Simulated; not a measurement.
# CH8BSSi+: structure from calculated spectroscopic constants

These gas-phase data were calculated for one isomer of CH8BSSi+ at PBE0-D3(BJ)/pcseg-1 (harmonic, unscaled wavenumbers; equilibrium rotational constants with average atomic masses):

| Item | Value |
| --- | --- |
| rotational constants | 10.36, 2.163, 1.887 GHz |
| all wavenumbers above 1500 cm⁻¹ | 3193, 3164, 3066, 2857, 2707, 2700, 2335, 2311 |

Candidates:

(1) `CB[SH+][SiH3]`, a singlet
(2) `B[SH+][SiH2]C`, a singlet

Which candidate do the data belong to?

Candidate (2). 2 modes lie between 2000 and 2380 cm⁻¹, one for each Si–H bond, while (1) has 3.

The same quantities for all candidates:

```tsv
	rotational constants (GHz)	wavenumbers above 1500 cm⁻¹	E above the lowest, PBE0-D3(BJ)/pcseg-1 (kcal/mol)
(1)	10.18, 1.881, 1.719	3186, 3105, 3036, 2738, 2697, 2353, 2346, 2306	0.0
(2)	10.36, 2.163, 1.887	3193, 3164, 3066, 2857, 2707, 2700, 2335, 2311	4.0
```

Each candidate is one conformer. Programs: an electronic-structure code.

Run times: 4 timed runs behind this (inputs of 12 atoms) took 49 s to 3.1 min of wall time each, on 2 threads of Intel Xeon Platinum 8175M (Skylake/Cascade Lake). The hosts were shared with other jobs. The program was a development build.
